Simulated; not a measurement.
Input:

Input:
```yaml
crystal:
  periodic: [false, false, false]
  atoms:
    - {symbol: Cs, position_ang: [-0.00000000, -0.00000000, -2.98396199]}
    - {symbol: Cs, position_ang: [0.00000000, 0.00000000, 2.98396199]}
basis:
  gaussian:
    orbitals: def2-TZVPD
hamiltonian:
  xc: {name: SVWN5}
```

**Question.** Predict the final energy.

**Answer.** -40.15670 Eh (SVWN5/def2-TZVPD). The basis has 64 functions.
